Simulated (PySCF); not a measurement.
A species of formula C7H11N has this rotational fingerprint, computed with PBE0/pcSseg-1 in PySCF (dipole) on a GFN2-xTB geometry, gas phase:

| Property | Result |
| --- | --- |
| Rotational constants | A = 5358, B = 1038, C = 969.3 MHz |
| Dipole components | \|μa\| = 3.71 D, \|μb\| = 1.96 D, \|μc\| = 0.52 D |
| Inertial defect | -59.83 u·Å² |
| κ | -0.97 |

Question: Which structure is it? (One computed conformer of each.)
A. `[H]/[N:8]=[CH:7]\[C@H:6]1[C:2](=[CH2:1])[CH2:3][CH2:4][CH2:5]1` with C5–C6–C7–N8 -136°, C1–C2–C3–C4 165°, C2–C3–C4–C5 32°, C3–C4–C5–C6 -37°, C4–C5–C6–C7 -88°
B. `[CH2:1]=[C:2]([CH:3]1[CH2:4][CH2:5]1)[C@H:6]1[CH2:7][NH:8]1` with C1–C2–C3–C4 -43°, C1–C2–C6–C7 129°
C. `[CH2:1]=[C:2]([CH3:3])[C@H:4]1[CH:5]=[N:6][CH2:7][CH2:8]1` with C1–C2–C4–C5 -32°
D. `[CH3:1][C@H:2]1[CH2:3][C@@H:4]([CH2:5][C:6]#[N:7])[CH2:8]1` with C3–C4–C5–C6 174°, C1–C2–C3–C4 131°, C2–C3–C4–C5 -131°, C3–C4–C8–C2 11°, C1–C2–C8–C4 -131°
E. `[CH2:1]=[C:2]([CH3:3])/[CH:4]=[N:5]\[C:6](=[CH2:7])[CH3:8]` with C1–C2–C4–N5 172°, C4–N5–C6–C7 -69°

Answer: D. It is C[C@H]1C[C@@H](CC#N)C1, a near-prolate asymmetric top, point group C1. The candidates at the same level (rigid rotor, commonest isotopes):

| SMILES | A (MHz) | B (MHz) | C (MHz) | μa (D) | μb (D) | μc (D) | Δ (u·Å²) | point group | rotor |
| --- | --- | --- | --- | --- | --- | --- | --- | --- | --- |
| [H]/N=C\[C@@H]1CCCC1=C | 2987 | 1874 | 1317 | 2.41 | 0.08 | 1.27 | -55.08 | C1 | asymmetric top |
| C[C@H]1C[C@@H](CC#N)C1 | 5358 | 1038 | 969.3 | 3.71 | 1.96 | 0.52 | -59.83 | C1 | near-prolate asymmetric top |
| C=C(C)[C@H]1C=NCC1 | 4201 | 1465 | 1315 | 1.69 | 1.65 | 0.15 | -81.10 | C1 | asymmetric top |
| C=C(C)/C=N\C(=C)C | 3965 | 1272 | 1174 | 1.38 | 1.01 | 0.76 | -94.24 | C1 | near-prolate asymmetric top |
| C=C(C1CC1)[C@H]1CN1 | 3678 | 1481 | 1252 | 1.34 | 0.34 | 0.40 | -74.91 | C1 | asymmetric top |

`C=C(C1CC1)[C@H]1CN1` has B 43 % too high; `[H]/N=C\[C@@H]1CCCC1=C` has B 81 % too high; `C=C(C)[C@H]1C=NCC1` has B 41 % too high; `C=C(C)/C=N\C(=C)C` has A 26 % too low. No structure here is proved a minimum.

Timing: 5 timed runs behind this (PBE0/pcSseg-1 NMR shielding; inputs of 19 atoms) took 28 to 48 s of wall time each (median 35 s), on one thread of Arm Neoverse V1 or Arm Neoverse V2 (where recorded). Some hosts were shared, so the times are rough.
